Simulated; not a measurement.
Reactions of C4H10Ge (`C[CH2][Ge][CH2]C`).

Isolated molecules relaxed with PBE0-D4/def2-TZVP; ΔE leaves out vibrations. CBS: MP2 limit from def2 TZ/QZ plus the TZ coupled-cluster correction, frozen cores. DFT in def2-TZVPP. For Ga, Ge outer-core shells are correlated without core-valence functions, which leaves a few kJ/mol of doubt a bond. Scalar relativity is left out up to krypton. Each species was taken in one conformer, which may not be the lowest.

```csv
reaction,CCSD(T)/CBS(def2) (eV)
`C[CH2][Ge][CH2]C` + `[OH][Ga]([F])[Cl]` → `CC[O][Ga]([F])[Cl]` + `C[CH2][GeH]`,?
`C[CH2][Ge][CH2]C` + `NCF` → `CCNCF` + `C[CH2][GeH]`,0.54
`C[CH2][Ge][CH2]C` + `CCC(C)C(=O)O` → `CCOC(=O)C(C)CC` + `C[CH2][GeH]`,0.58
`C[CH2][Ge][CH2]C` + `CCSS` → `CCSSCC` + `C[CH2][GeH]`,0.18
```

Q: Fill in the missing values. (Best estimate.)

A: Computed: `C[CH2][Ge][CH2]C` + `[OH][Ga]([F])[Cl]` → `CC[O][Ga]([F])[Cl]` + `C[CH2][GeH]`: +0.74 eV.

Largest T1 diagnostic: 0.014, for `[OH][Ga]([F])[Cl]`.

Wall-clock times of runs on species here: PBE0-D4/def2-TZVP vibrational analysis (8 runs), 28 s to 3.3 min each. They ran on 2 to 4 threads of various AMD EPYC and Arm Neoverse processors (where recorded), plus one NVIDIA H100 GPU for 3 of the runs. Some shared hosts and GPUs; development build.
